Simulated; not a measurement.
An input meant for Fe tetrafluorophthalocyanine (C₃₂H₁₂F₄FeN₈) (charge 0, triplet).

```yaml
crystal:
  periodic: [false, false, false]
  atoms:
    - {symbol: F, position_ang: [-7.706425, -1.341857, 0.002217]}
    - {symbol: C, position_ang: [-6.530293, -0.691043, 0.002462]}
    - {symbol: C, position_ang: [-6.554378, 0.722730, 0.001411]}
    - {symbol: C, position_ang: [-5.355327, 1.442704, 0.001833]}
    - {symbol: C, position_ang: [-4.154566, 0.714643, 0.003202]}
    - {symbol: C, position_ang: [-4.154172, -0.698259, 0.003816]}
    - {symbol: C, position_ang: [-5.345735, -1.434991, 0.003521]}
    - {symbol: C, position_ang: [-2.756606, -1.112187, 0.003810]}
    - {symbol: N, position_ang: [-2.390179, -2.383517, 0.003408]}
    - {symbol: C, position_ang: [-1.120954, -2.755455, 0.002159]}
    - {symbol: N, position_ang: [-0.000696, -1.933999, 0.001480]}
    - {symbol: C, position_ang: [1.116897, -2.759597, 0.000068]}
    - {symbol: N, position_ang: [2.388723, -2.395992, -0.000375]}
    - {symbol: C, position_ang: [2.758387, -1.124659, -0.000157]}
    - {symbol: N, position_ang: [1.933078, -0.005453, 0.000020]}
    - {symbol: C, position_ang: [2.754668, 1.113086, 0.000619]}
    - {symbol: N, position_ang: [2.387707, 2.384129, 0.001261]}
    - {symbol: C, position_ang: [1.118596, 2.756199, 0.001650]}
    - {symbol: N, position_ang: [-0.001647, 1.934719, 0.001971]}
    - {symbol: C, position_ang: [-1.119337, 2.760351, 0.002171]}
    - {symbol: N, position_ang: [-2.391084, 2.396782, 0.002205]}
    - {symbol: C, position_ang: [-2.761089, 1.125614, 0.002736]}
    - {symbol: N, position_ang: [-1.935410, 0.006410, 0.003394]}
    - {symbol: C, position_ang: [-0.704743, 4.156595, 0.002011]}
    - {symbol: C, position_ang: [-1.443465, 5.347955, 0.001191]}
    - {symbol: C, position_ang: [-0.701142, 6.532602, 0.000114]}
    - {symbol: F, position_ang: [-1.350865, 7.710224, -0.001088]}
    - {symbol: C, position_ang: [0.712231, 6.553168, -0.000595]}
    - {symbol: C, position_ang: [1.433762, 5.353738, 0.000029]}
    - {symbol: C, position_ang: [0.707341, 4.153158, 0.001464]}
    - {symbol: C, position_ang: [4.152186, 0.698882, 0.000456]}
    - {symbol: C, position_ang: [5.344369, 1.434706, 0.001367]}
    - {symbol: C, position_ang: [6.528491, 0.689980, 0.002137]}
    - {symbol: F, position_ang: [7.705048, 1.340103, 0.003312]}
    - {symbol: C, position_ang: [6.551871, -0.723799, 0.001754]}
    - {symbol: C, position_ang: [5.352199, -1.442922, 0.000367]}
    - {symbol: C, position_ang: [4.151977, -0.714105, -0.000100]}
    - {symbol: C, position_ang: [0.702334, -4.155768, -0.001059]}
    - {symbol: C, position_ang: [1.441068, -5.347171, -0.003961]}
    - {symbol: C, position_ang: [0.698632, -6.531796, -0.004607]}
    - {symbol: F, position_ang: [1.348343, -7.709488, -0.007477]}
    - {symbol: C, position_ang: [-0.714705, -6.552338, -0.002844]}
    - {symbol: C, position_ang: [-1.436299, -5.352901, -0.000146]}
    - {symbol: C, position_ang: [-0.709689, -4.152381, 0.000962]}
    - {symbol: H, position_ang: [-7.530946, 1.227677, 0.000626]}
    - {symbol: H, position_ang: [-5.343913, 2.542076, 0.000813]}
    - {symbol: H, position_ang: [-5.356960, -2.533241, 0.004410]}
    - {symbol: H, position_ang: [-2.541823, 5.357073, 0.001912]}
    - {symbol: H, position_ang: [2.533123, 5.643741, 0.048913]}
    - {symbol: H, position_ang: [2.533123, 5.343741, -0.001087]}
    - {symbol: H, position_ang: [5.356457, 2.532998, 0.001879]}
    - {symbol: H, position_ang: [7.528041, -1.229494, 0.002497]}
    - {symbol: H, position_ang: [5.339693, -2.542252, 0.000143]}
    - {symbol: H, position_ang: [2.539393, -5.356738, -0.005266]}
    - {symbol: H, position_ang: [-1.220538, -7.528655, -0.004141]}
    - {symbol: H, position_ang: [-2.535611, -5.342763, 0.000656]}
    - {symbol: Fe, position_ang: [-0.001121, 0.000542, 0.001807]}
basis:
  gaussian: {orbitals: STO-3G, fitting: {mean_field: def2-universal-jkfit}}
magnetization: {spin_polarized: true, initial_magnetization: 2}
hamiltonian: {xc: {name: PBE}, pseudopotentials: {relativity: none}}
output: {forces: true}
```

```sh
$ dft run in.yaml --threads 4 --pin off --events-out ev --progress --plain --max-ram 46080MiB --backend cuda --devices 0, --max-vram 37GiB
```

Output, abridged:

```
Functional definition: PBE
3804 factors; integrals over basis functions are off by at most 1.4e-2 eV
mean field evaluation 1: about -89057.7186 eV, gradient 1.4e2 eV
mean field evaluation 2: about -87748.2384 eV, gradient 3.6e2 eV
mean field evaluation 4: about -88497.4295 eV, gradient 2.0e2 eV
mean field evaluation 8: about -89356.3830 eV, gradient 2.9e1 eV
mean field evaluation 16: about -89369.0999 eV, gradient 7.0e-1 eV
mean field evaluation 32: about -89369.2304 eV, gradient 2.0e-5 eV
mean field evaluation 64: about -89369.2185 eV, gradient 8.6e-2 eV
mean field evaluation 96: about -89364.0919 eV, gradient 2.0e1 eV
mean field evaluation 128: about -89368.8262 eV, gradient 4.2e0 eV
mean field evaluation 160: about -89368.9882 eV, gradient 5.5e0 eV
mean field -89369.23039686 eV, -3284.2586404446 hartree, gradient 2.7e-6 eV, S^2 3.112862; 10 other end points of the search recorded, 0 dependent functions left out
reference -89369.23045844 eV, -3284.2586427077 hartree; 162, 160 occupied and 88, 90 virtual orbitals, 3804 factors
Total energy: -89369.23045844 eV, -3284.2586427077 hartree
Atom 0 force    -1.532027    -0.833310     0.001741 eV/Å
Atom 1 force    -0.300153    -0.192990    -0.003439 eV/Å
Atom 2 force    -0.009505     1.199731     0.003174 eV/Å
Atom 3 force    -0.331199     0.448203     0.000561 eV/Å
Atom 4 force    -0.080911     0.099628    -0.027623 eV/Å
Atom 5 force    -0.012300    -0.334899     0.011588 eV/Å
Atom 6 force     0.839338    -0.644430    -0.002710 eV/Å
Atom 7 force    -1.532749    -0.711700    -0.045436 eV/Å
Atom 8 force    -2.249734    -1.882776     0.070004 eV/Å
Atom 9 force    -0.361626    -1.711631    -0.022823 eV/Å
Atom 10 force     0.424365     4.758307    -0.039390 eV/Å
Atom 11 force    -0.170135    -1.096442     0.061770 eV/Å
Atom 12 force     2.462104    -2.116060     0.004714 eV/Å
Atom 13 force     1.001369    -0.171896    -0.075210 eV/Å
Atom 14 force    -5.003785    -0.407528     0.036019 eV/Å
Atom 15 force     1.532639     0.738244     0.052176 eV/Å
Atom 16 force     2.321324     1.961202    -0.069631 eV/Å
Atom 17 force     0.126304     1.399977     0.004767 eV/Å
Atom 18 force    -0.423326    -4.854199     0.036027 eV/Å
Atom 19 force     0.374320     1.024257    -0.066302 eV/Å
Atom 20 force    -2.430331     2.191788    -0.012436 eV/Å
Atom 21 force    -1.016250     0.165824     0.074208 eV/Å
Atom 22 force     5.028737     0.444635    -0.024867 eV/Å
Atom 23 force    -0.436575     0.223574     0.024647 eV/Å
Atom 24 force    -0.936220    -0.614028     0.017174 eV/Å
Atom 25 force     1.069221    -0.218758    -0.024371 eV/Å
Atom 26 force    -1.029671     1.681401    -0.011248 eV/Å
Atom 27 force     3.800230    -1.723781    -0.023137 eV/Å
Atom 28 force   -21.777538     2.795888    -0.399280 eV/Å
Atom 29 force     2.560466    -1.359959     0.086351 eV/Å
Atom 30 force     0.016383     0.338323    -0.011155 eV/Å
Atom 31 force    -0.839751     0.639218     0.006056 eV/Å
Atom 32 force     0.301913     0.189387     0.002771 eV/Å
Atom 33 force     1.537274     0.837095    -0.000377 eV/Å
Atom 34 force     0.004679    -1.190377    -0.003831 eV/Å
Atom 35 force     0.327573    -0.441301     0.000111 eV/Å
Atom 36 force     0.093441    -0.078969     0.025696 eV/Å
Atom 37 force     0.315520    -0.035247    -0.021007 eV/Å
Atom 38 force     0.626280     0.827019     0.004078 eV/Å
Atom 39 force     0.282698    -0.293890     0.000107 eV/Å
Atom 40 force     0.822314    -1.523873    -0.003380 eV/Å
Atom 41 force    -1.286905     0.080023     0.000631 eV/Å
Atom 42 force    -0.470025    -0.509335    -0.005515 eV/Å
Atom 43 force    -0.222117     0.268767    -0.001689 eV/Å
Atom 44 force    -0.106038     0.114130    -0.001095 eV/Å
Atom 45 force    -0.004734     0.212514    -0.000401 eV/Å
Atom 46 force     0.012706    -0.170765    -0.000413 eV/Å
Atom 47 force    -0.238040    -0.138130     0.008769 eV/Å
Atom 48 force     7.978832   122.000272    20.774140 eV/Å
Atom 49 force     9.032209  -121.141806   -20.406645 eV/Å
Atom 50 force     0.000557     0.156752    -0.000831 eV/Å
Atom 51 force     0.106962    -0.111829     0.000115 eV/Å
Atom 52 force     0.004815    -0.213341     0.000512 eV/Å
Atom 53 force     0.172943     0.016952    -0.001869 eV/Å
Atom 54 force    -0.120520    -0.110032     0.002229 eV/Å
Atom 55 force    -0.204754    -0.011801     0.000949 eV/Å
Atom 56 force    -0.050599     0.031973    -0.004971 eV/Å
Dipole moment:     0.247072    -0.232051     0.012130 e Å
```

In this input one atom was put on top of another. Self-consistency was reached. The result belongs to that input, not to the species as meant.

The charge 0 triplet is spin-contaminated (final ⟨S²⟩ up to 3.11, 2.00 for a pure state).

Time and hardware: a run of the calculation behind this (57 atoms in its input) took 77 s (wall time) on one NVIDIA H100 GPU, with 4 threads of AMD EPYC 7R13. The host and GPU were shared, and the program was a development build.
